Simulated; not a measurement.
Molecule: CF2, net charge 0, singlet state. SMILES: [C](F)F
Structure (B3LYP-D3(BJ)/def2-TZVP minimum search):
```
C
F 1 1.3036
F 1 1.3036 2 104.75
```

Property: vertical ionisation energy (to the doublet state of charge +1; each state is the SCF solution reached for its spin; for the singlet the Hartree-Fock reference is unstable and T1 is 0.017), in eV. Frozen core in correlated methods unless marked; unrestricted references for open shells; no spin-orbit coupling. Non-relativistic. Basis-set limits of correlation are two-point, X^-3; Hartree-Fock from the larger set. The bracket is a focal-point correction in the basis named.

RI-MP2/CBS(aug-cc-pVTZ,aug-cc-pVQZ)+[CCSD(T)-MP2]/aug-cc-pVTZ gives 12.32 eV.

Task: Another calculation gave 12.22 eV. Which level was it?
(A) r2SCAN/def2-TZVPD
(B) B2PLYP/def2-TZVPD
(C) wB97M-V/def2-TZVPD

Result: C, wB97M-V/def2-TZVPD. The others give 11.82 (r2SCAN), 12.06 (B2PLYP) eV.
